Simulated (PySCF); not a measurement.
# Telling isomers of C₇H₆ apart by NMR

Level of theory: coordinates at the GFN2-xTB level, shieldings: GIAO PBE0/pcSseg-1, in PySCF 2.14.0 with density-fitted response routines (non-relativistic Hamiltonian, single conformer, no solvent, rapidly exchanging positions averaged).

References, each an isolated molecule treated in the same way: ¹H (σ = 31.72 ppm) and ¹³C (σ = 186.93 ppm) against TMS. Where no couplings were computed, multiplicities follow the n + 1 count of equivalent neighbours, and m marks all less simple cases (inequivalent or close neighbours, rings, F or P nearby). Shifts are as computed. Against solution values, carbons near 30 ppm lie about +3 ppm off and those near 130 ppm about +5 ppm. Of 1211 compounds with measured shifts, 218 miss one by over three times the rms of a fit or turn the order of signals round; such compounds aren't used in these exercises.

(1) Tabulate the signals of `c1ccc2c(c1)C2`, `C#C/C=C1C=C/1C` and their relative energies.

(2) What is the quickest way to tell c1ccc2c(c1)C2 from C#C/C=C1C=C/1C?

Results:

(1) 
```json
{"SMILES": "c1ccc2c(c1)C2", "carbon types": "2×C 4×CH 1×CH2", "δC": "134.3, 133.4, 118.6, 21.9", "δH": "7.53 (m, 2H), 7.40 (m, 2H), 3.46 (s, 2H)", "E rel. (kcal/mol)": "0.0"}
{"SMILES": "C#C/C=C1C=C/1C", "carbon types": "3×C 3×CH 1×CH3", "δC": "154.8, 136.5, 135.2, 88.4, 78.7, 63.7, 13.8", "δH": "7.81 (s, 1H), 4.58 (d, 1H), 2.63 (s, 3H), 2.19 (d, 1H)", "E rel. (kcal/mol)": "50.8"}
```

Energies are electronic energies at PBE0/pcSseg-1 on these geometries, without zero-point or thermal terms, each for the one conformer computed, which needn't be the lowest.

(2) Count the carbon signals: 4 against 7. The first has a three-membered-ring carbon (CH2) at 21.9 ppm, the second an allylic methyl carbon (CH3) at 13.8 ppm. Their most deshielded carbons lie at 134.3 and 154.8 ppm.

Timing: of two timed runs behind this (PBE0/pcSseg-1 NMR shielding; inputs of 13 atoms), the shorter took 18 s of wall time and the longer 59 s, on one thread (processor not recorded).
